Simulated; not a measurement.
Species: the lithium ion Li+. Configuration: 1s1.75 2s0.25 (fractional occupations, a model configuration).

All-electron calculation, Dirac Kohn-Sham, BLYP, spin-unpolarised, spherical densities, finite nucleus; Fermi nuclear charge, rms radius 2.444 fm. Program: a radial shooting solver on a logarithmic mesh with Libxc functionals.

Energy parts (hartree):
part                     energy
total                  -6.77114
kinetic                 6.73928
electron-nucleus      -14.79035
Hartree                 2.77683
exchange-correlation   -1.49691

Orbitals (lengths in bohr, moments of r in powers of bohr; <r^-3> diverges for s and p1/2; r(90%) holds 90 % of the orbital's charge):
orbital	occ.	eigenvalue (hartree)	<1/r>	<r^-3>	r(90%)	<r^4>	small-component weight
1s1/2	1.75	-2.46771	2.748	-	1.02	0.5066	1.01e-04
2s1/2	0.25	-0.33638	0.4825	-	4.64	191.9	1.22e-05
2p1/2	0	-0.25588	0.4184	-	4.98	255.1	9.36e-06
2p3/2	0	-0.25586	0.4184	0.2271	4.98	255.1	9.36e-06

The highest occupied level is 2s1/2 at -9.153 eV. The density falls to 0.001 e/bohr^3 at r = 2.68 bohr. Summed over all electrons, <r^2> = 3.379 bohr^2, which gives a Langevin (diamagnetic) susceptibility term of -2.68 x 10^-6 cm^3/mol. The electron density at the nucleus is 12.98 e/bohr^3.

Time and hardware: the calculation behind this took 0.05 s of wall time on one thread (processor not recorded).
